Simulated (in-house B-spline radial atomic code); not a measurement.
Sn³⁺. Computed with a B-spline radial atomic code. Model: all-electron spherical atom, spin shells full or empty, radial basis limit, no spin-orbit coupling: exact exchange with a local potential (Slater, KLI or optimised effective potential, whose far tail is KLI's), no correlation.

Empty minority-spin level lies below the highest occupied level: each spin potential is zero at infinity, spin occupations fixed.

Exchange potential has not reached -1/r at the last radius.

The run also made RPA and GW results, which its time includes.

The Slater potential averages the orbital exchange potentials with the orbital densities as weights, KLI adds orbital constants, and the optimised effective potential minimises the exact-exchange energy among local potentials. So their energies lie above Hartree-Fock in the order OEP, KLI, Slater. All fall off as −1/r, unlike LDA and GGA exchange.

Command:
```bash
python run_gw.py task.json out
```
Settings (nuclear radius in fm, other lengths in bohr, energies in hartree):
```
Z                      50
electrons              47
configuration          [Kr] 4d10 5s1
hamiltonian            x2c
method                 kli
lmax                   9
rms_radius             4.6519
spin_polarised         True
box_radius             14.14
intervals              100
ion_configuration      [Kr] 4d10
```

Cost of the run: 30 s on 1 thread of Arm Neoverse N1, on a shared host.

Given: hamiltonian one-electron scalar X2C; mean-field start exchange-only KLI.

Computed: energy above Hartree-Fock 22.224 millihartree.

| radius (bohr) | r times exchange potential up (hartree bohr) | r times exchange potential down (hartree bohr) |
| --- | --- | --- |
| 0.001 | -0.045419 | -0.04563 |
| 0.00126 | -0.05708 | -0.057346 |
| 0.00158 | -0.071307 | -0.071641 |
| 0.00198 | -0.088888 | -0.089306 |
| 0.00249 | -0.11091 | -0.11144 |
| 0.00312 | -0.13747 | -0.13813 |
| 0.00392 | -0.17002 | -0.17085 |
| 0.00493 | ? | ? |
| 0.00619 | -0.25454 | -0.25586 |
| 0.00777 | -0.30604 | -0.30771 |
| 0.00976 | -0.36224 | -0.36435 |
| 0.0123 | -0.4204 | -0.42308 |
| 0.0154 | -0.4725 | -0.47588 |
| 0.0193 | -0.51279 | -0.51709 |
| 0.0243 | -0.53325 | -0.53876 |
| 0.0305 | -0.53119 | -0.53823 |
| 0.0383 | -0.52873 | -0.53769 |
| 0.0481 | -0.5766 | -0.58781 |
| 0.0604 | -0.69233 | -0.70623 |
| 0.0759 | -0.82609 | -0.84347 |
| 0.0953 | -0.91733 | -0.93933 |
| 0.12 | -0.92835 | -0.95664 |
| 0.15 | -0.89253 | -0.92864 |
| 0.189 | ? | ? |
| 0.237 | -1.1925 | -1.2482 |
| 0.298 | -1.333 | -1.4034 |
| 0.374 | -1.2637 | -1.3534 |
| 0.47 | -0.99688 | -1.1096 |
| 0.59 | -0.96883 | -1.1079 |
| 0.741 | -1.2441 | -1.4272 |
| 0.93 | -1.3826 | -1.6178 |
| 1.17 | -1.3202 | -1.6066 |
| 1.47 | -1.1384 | -1.4599 |
| 1.84 | -0.98794 | -1.2915 |
| 2.31 | -0.94553 | -1.1639 |
| 2.91 | -0.96101 | -1.0871 |
| 3.65 | -0.97921 | -1.0464 |

(1) What belongs in the row 0.00493?

(2) What belongs in the row 0.189?

```tsv
occupied	level (hartree)	Hartree-Fock level (hartree)
1s up	-1065.2	-1079.5
1s down	?	?
2s up	-161.95	-167.31
2s down	-162.18	-167.3
2p up	-145.6	-150.13
2p down	-145.83	-150.13
3s up	-32.357	-34.63
3s down	-32.595	-34.621
3p up	-26.999	-28.862
3p down	-27.236	-28.859
3d up	-18.716	-19.971
3d down	-18.953	-19.97
4s up	-6.1056	-6.9639
4s down	-6.3492	-6.945
4p up	?	?
4p down	-4.7324	-5.1212
4d up	-2.1397	-2.3829
4d down	-2.3714	-2.3735
5s up	-1.452	-1.4496
```

(3) What belongs in the row 1s down?

(4) What belongs in the row 4p up?

```json
{"empty": "5s down", "level (hartree)": "-1.5846"}
{"empty": "5p down", "level (hartree)": "-1.2249"}
{"empty": "5p up", "level (hartree)": "-1.124"}
{"empty": "5d down", "level (hartree)": "-0.77025"}
{"empty": "6s down", "level (hartree)": "-0.72861"}
{"empty": "5d up", "level (hartree)": "?"}
{"empty": "6s up", "level (hartree)": "-0.69592"}
```

(5) What belongs in the row 5d up?

Answers

(1) r times exchange potential up (hartree bohr): -0.20911; r times exchange potential down (hartree bohr): -0.21016.

(2) r times exchange potential up (hartree bohr): -0.97682; r times exchange potential down (hartree bohr): -1.022.

(3) level (hartree): -1065.4; Hartree-Fock level (hartree): -1079.5.

(4) level (hartree): -4.4902; Hartree-Fock level (hartree): -5.1272.

(5) level (hartree): -0.72156.

The highest level, 5s up, differs from Hartree-Fock by -0.067 eV and the deepest, 1s down, by +384 eV: a local potential can match the highest level but can't give each shell its own exchange.
